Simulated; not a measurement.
The numbers below are computed, except where a source is named.
Question: Species: Ra3+. Configuration: [Xe] 4f14 5d10 6s1.75 6p5 5f0.25 (fractional occupations, a model configuration). Code: a radial shooting solver on a logarithmic mesh with Libxc functionals. Model: Dirac Kohn-Sham, PBE, spin-unpolarised, spherical densities, point nucleus; open shells fill j = l - 1/2 first. Some entries of the table are withheld. Estimate them.

orbital,occ.,eigenvalue (eV),<r> (bohr)
1s1/2,2,-104048.1,0.01455
2s1/2,2,-19121.08,0.06041
2p1/2,2,-18407.33,0.04921
2p3/2,4,-15330.62,0.05890
3s1/2,2,-4760.331,0.1571
3p1/2,2,-4437.391,(1)
3p3/2,4,-3736.994,(2)
3d3/2,4,(3),0.1431
3d5/2,6,(4),0.1484
4s1/2,2,-1186.131,(5)
4p1/2,2,-1042.876,(6)
4p3/2,4,-864.5720,(7)
4d3/2,4,-634.5316,0.3779
4d5/2,6,-601.4286,0.3888
4f5/2,6,-300.3417,0.3850
4f7/2,8,-292.1108,0.3906
5s1/2,2,-265.7206,0.7321
5p1/2,2,-212.5207,0.7679
5p3/2,4,-173.3963,0.8490
5d3/2,4,-96.3585,0.9771
5d5/2,6,-90.7902,1.008
6s1/2,1.75,-58.0971,1.649
6p1/2,2,-43.5578,1.850
6p3/2,3,-37.3257,2.058
5f5/2,0.25,-18.6014,1.884
5f7/2,0,-18.2182,1.927

Answer: 
(1) 3p1/2 <r> (bohr): 0.1480
(2) 3p3/2 <r> (bohr): 0.1655
(3) 3d3/2 eigenvalue (eV): -3219.133
(4) 3d5/2 eigenvalue (eV): -3073.976
(5) 4s1/2 <r> (bohr): 0.3436
(6) 4p1/2 <r> (bohr): 0.3429
(7) 4p3/2 <r> (bohr): 0.3786

The calculation behind this needed 0.28 s on one thread of Arm Neoverse N1. The host was shared with other jobs, which can slow a run.
